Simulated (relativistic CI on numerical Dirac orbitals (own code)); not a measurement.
## Cf LIII: sensitivity of the levels to the model

Base calculation: Dirac-Coulomb-Breit CI, orbitals from a KLI potential per configuration, QED by a radiative potential, unscaled Slater integrals.

CI space (outside the closed core [Ar] 3d10): 4s2 4p6 4d10, 4s2 4p6 4d9 4f, 4s2 4p5 4d10 4f, 4s 4p6 4d10 4f, 4s2 4p6 4d9 5s, 4s2 4p6 4d9 5p, 4s2 4p6 4d9 5d, 4s2 4p5 4d10 5s, 4s2 4p6 4d9 5f, 4s2 4p5 4d10 5p, 4s2 4p6 4d9 5g, 4s2 4p6 4d9 6s, 4s2 4p5 4d10 5d, 4s 4p6 4d10 5s, 4s2 4p6 4d9 6p, 4s2 4p5 4d10 5f, 4s2 4p6 4d9 6d, 4p6 4d10 4f2, 4p6 4d9 4f3, 4p5 4d10 4f3, 4p6 4d9 4f2 5s, 4p6 4d9 4f2 5p, 4p6 4d9 4f2 5d. Double excitations out of closed p, d and f shells are left out; levels of such configurations are missing from the list, as are those of other unlisted configurations, and high levels can miss mixing partners. These lack a partner that the ground configuration has and come out too high: 4s2 4p5 4d10 5s, 4s2 4p6 4d9 5f, 4s2 4p5 4d10 5p, 4s2 4p6 4d9 5g, 4s2 4p6 4d9 6s.

The lowest level and the first level of each name with at least 55 % of one term (blank where a level has no safe partner in the second run):

```csv
Level,Base (eV),Shift (eV)
4s2 4p6 4d10 1S_0,0.000,0.000
4s2 4p6 4d9 4f 3P°_0,307.852,-0.325
4s2 4p6 4d9 4f 3P°_1,313.090,-0.325
4s2 4p6 4d9 4f 3F°_3,323.999,-0.324
4s2 4p6 4d9 4f 3H°_6,337.903,-0.326
4s2 4p6 4d9 4f 3F°_4,345.652,-0.326
4s2 4p6 4d9 4f 3G°_5,348.296,-0.326
4s2 4p6 4d9 4f 3D°_1,360.679,-0.328
4s2 4p6 4d9 4f 3H°_4,392.217,-0.328
4s2 4p6 4d9 4f 3G°_3,403.348,-0.328
4s2 4p6 4d9 4f 1P°_1,444.860,-0.343
4s2 4p5 4d10 4f 3D_1,680.424,-0.465
4s2 4p5 4d10 4f 3D_2,688.184,-0.465
4s2 4p5 4d10 4f 3G_5,706.805,-0.470
```

At this charge energies of transitions that change n are usually good to better than 1 %, and those within a shell (Δn = 0) to a few per cent.

(1) One thing was changed in a second run, which moved the levels as shown. Which?
A. Breit term removed
B. QED terms removed
C. one mean potential for all configurations
D. configuration mixing switched off

Results:

(1) C. One mean potential for all configurations. One potential for all configurations removes the relaxation of the orbitals, which moves whole configurations and changes the integrals a little.

LS names give the leading component of a level, which can be under half, so a name can repeat, a term be missing and a line seem to break the LS rules.

Run times: of two timed runs behind this, the shorter took 3.3 s of wall time and the longer 4.3 s, on one thread of Intel Xeon Platinum 8375C (Ice Lake). The hosts were shared, so the times are rough.
